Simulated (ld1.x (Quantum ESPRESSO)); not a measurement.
## Building the PAW potential for cadmium (PBE, scalar-relativistic).

Input for ld1.x (Quantum ESPRESSO) 7.5:

```
&input
   title='Cd', zed=48., rel=1, dft='PBE', iswitch=3,
   config='[Kr] 4d10 5s0 5p0',
   nld=3, rlderiv=1.90, eminld=-11.0, emaxld=5.0, deld=0.04
 /
 &inputp
   pseudotype=3, lpaw=.true., tm=.true., lloc=-1, rcloc=1.25,
   nlcc=.true., new_core_ps=.true.,
   which_augfun='BESSEL', rmatch_augfun=0.95,
   file_pseudopw='Cd.UPF', file_wfcaegen='ae.wfc', file_wfcncgen='nc.wfc', file_beta='beta', file_chi='chi', file_wfcusgen='us.wfc'
 /
6
4S  1  0   2.00   0.00  1.25  1.55  0.0
5S  2  0   0.00   0.00  1.25  1.55  0.0
4P  2  1   6.00   0.00  1.35  1.75  0.0
5P  3  1   0.00   0.00  1.35  1.75  0.0
4D  3  2  10.00   0.00  1.20  1.40  0.0
4D  3  2   0.00   0.20  1.20  1.40  0.0
 &test
   configts(1)='4s2 4p6 4d10 5s0 5p0'
 /
```

Command:

```bash
ld1.x < Cd.in > Cd.out
```

Output (shortened: banner, matrices, multipoles, cross overlaps and the repeated all-electron block are left out):

```
Program LD1 v.7.5
     --------------------------- All-electron run ----------------------------

     Cd
     scalar relativistic calculation

     atomic number is 48.00
     dft =PBE   lsd =0 sic =0 latt =0  beta=0.20 tr2=1.0E-14
     Exchange-correlation= PBE
                           (   1   4   3   4   0   0   0)
     mesh =1239 r(mesh) =  99.86297 a.u. xmin = -7.00 dx = 0.01250
     1 Ry =  13.60569312 eV, c = 137.03599908

     n l     nl                  e(Ry)          e(Ha)          e(eV)
     1 0     1S 1( 2.00)     -1951.0035      -975.5017    -26544.7546
     2 0     2S 1( 2.00)      -290.8194      -145.4097     -3956.7999
     2 1     2P 1( 6.00)      -261.0868      -130.5434     -3552.2669
     3 0     3S 1( 2.00)       -55.3274       -27.6637      -752.7679
     3 1     3P 1( 6.00)       -45.5742       -22.7871      -620.0682
     4 0     4S 1( 2.00)        -9.1745        -4.5872      -124.8250
     4 1     4P 1( 6.00)        -6.3135        -3.1567       -85.8994
     3 2     3D 1(10.00)       -30.3122       -15.1561      -412.4182
     4 2     4D 1(10.00)        -2.2376        -1.1188       -30.4435
     5 0     5S 1( 0.00)        -1.5666        -0.7833       -21.3144
     5 1     5P 1( 0.00)        -1.0727        -0.5363       -14.5944

     final scf error:  7.0E-15 reached in  36 iterations

     Etot =  -11187.373385 Ry,   -5593.686692 Ha, -152211.969123 eV

     Ekin =   11641.504329 Ry,    5820.752164 Ha,  158390.735386 eV
     Encl =  -26986.257760 Ry,  -13493.128880 Ha, -367166.741622 eV
     Eh   =    4465.110537 Ry,    2232.555269 Ha,   60750.923728 eV
     Exc  =    -307.730490 Ry,    -153.865245 Ha,   -4186.886615 eV

     normalization and overlap integrals

     s(1S/1S) =  1.000000  <r> =   0.0304  <r2> =    0.0012  r(max) =   0.0196
     s(2S/2S) =  1.000000  <r> =   0.1317  <r2> =    0.0204  r(max) =   0.1112
     s(2P/2P) =  1.000000  <r> =   0.1149  <r2> =    0.0161  r(max) =   0.0888
     s(3S/3S) =  1.000000  <r> =   0.3583  <r2> =    0.1468  r(max) =   0.3259
     s(3P/3P) =  1.000000  <r> =   0.3571  <r2> =    0.1480  r(max) =   0.3178
     s(4S/4S) =  1.000000  <r> =   0.8795  <r2> =    0.8763  r(max) =   0.7916
     s(4P/4P) =  1.000000  <r> =   0.9600  <r2> =    1.0555  r(max) =   0.8427
     s(3D/3D) =  1.000000  <r> =   0.3347  <r2> =    0.1333  r(max) =   0.2668
     s(4D/4D) =  1.000000  <r> =   1.2520  <r2> =    1.8801  r(max) =   0.9790
     s(5S/5S) =  1.000000  <r> =   2.4708  <r2> =    6.8795  r(max) =   2.1518
     s(5P/5P) =  1.000000  <r> =   3.0058  <r2> =   10.2029  r(max) =   2.5956

     ------------------------ End of All-electron run ------------------------

     --------------------- Generating PAW atomic setup --------------------

      Generating local potential from pseudized AE potential:
      Matching radius rcloc =   1.2500

      Local pseudo, rcloc= 1.257 Estimated cut-off energy=    15.42 Ry

      Computing core charge for nlcc:

       r > 0.57 : true rho core
      Core charge pseudized with two Bessel functions
      Integrated core pseudo-charge :  17.43
      Wfc-us  4S rcutus= 1.535  Estimated cut-off energy=    23.86 Ry
      Wfc-us  5S rcutus= 1.535  Estimated cut-off energy=    48.67 Ry
      Wfc-us  4P rcutus= 1.740  Estimated cut-off energy=    28.89 Ry
      Wfc-us  5P rcutus= 1.740  Estimated cut-off energy=    54.36 Ry
      Wfc-us  4D rcutus= 1.389  Estimated cut-off energy=    59.77 Ry
      Wfc-us  4D rcutus= 1.389  Estimated cut-off energy=    74.20 Ry

     Required augmentation: BESSEL   radius:    0.950000
     Suggested rho cutoff for augmentation: 108.90 Ry

     Estimated PAW energy = -604.169501 Ryd

     ------------------- End of pseudopotential generation -------------------

     Computing logarithmic derivative in   1.91089
     Computing logarithmic derivative in   1.91089
     Computing the partial wave expansion
     R is outside the sphere for l=    0 j= 0.00
     R is outside the sphere for l=    0 j= 0.00
     R is outside the sphere for l=    1 j= 0.00
     R is outside the sphere for l=    1 j= 0.00
     R is outside the sphere for l=    2 j= 0.00
     R is outside the sphere for l=    2 j= 0.00

     ---------------------- Testing the pseudopotential ----------------------

     Cd
     scalar relativistic calculation

     atomic number is 48.00   valence charge is 20.00
     dft = SLA  PW   PBX  PBC   lsd =0 sic =0 latt =0  beta=0.20 tr2=1.0E-14
     mesh =1239 r(mesh) =  99.86297 xmin = -7.00 dx = 0.01250

     n l     nl             e AE (Ry)        e PS (Ry)    De AE-PS (Ry)
     1 0     4S   1( 2.00)       -9.17447       -9.17448        0.00001
     2 1     4P   1( 6.00)       -6.31349       -6.31349        0.00000
     3 2     4D   1(10.00)       -2.23756       -2.23757        0.00001
     2 0     5S   1( 0.00)       -1.56658       -1.56658        0.00000
     3 1     5P   1( 0.00)       -1.07267       -1.07267        0.00000

     eps = 1.7E-15  iter =  6

     Etot =  -11187.373385 Ry,   -5593.686692 Ha, -152211.969123 eV
     Etotps =  -604.169552 Ry,    -302.084776 Ha,   -8220.145516 eV

     Ekin =     442.567823 Ry,     221.283912 Ha,    6021.441988 eV
     Encl =   -1004.002195 Ry,    -502.001097 Ha,  -13660.145756 eV
     Ehrt =     264.995318 Ry,     132.497659 Ha,    3605.444980 eV
     Ecxc =    -307.730499 Ry,    -153.865249 Ha,   -4186.886728 eV
     (Ecc =     -86.601546 Ry,     -43.300773 Ha,   -1178.274062 eV)

     ---------------------- End of pseudopotential test ----------------------
```

The ghost test of this file was not conclusive. Its overlap operator is not positive definite in a basis up to 400 Ry (lowest eigenvalue p -0.29), so the file is unfit for use: the generalised eigenproblem breaks down once the basis is large enough, and its test numbers describe a broken file.

Generation and configuration tests took about 2.5 s on one core of a shared server CPU.
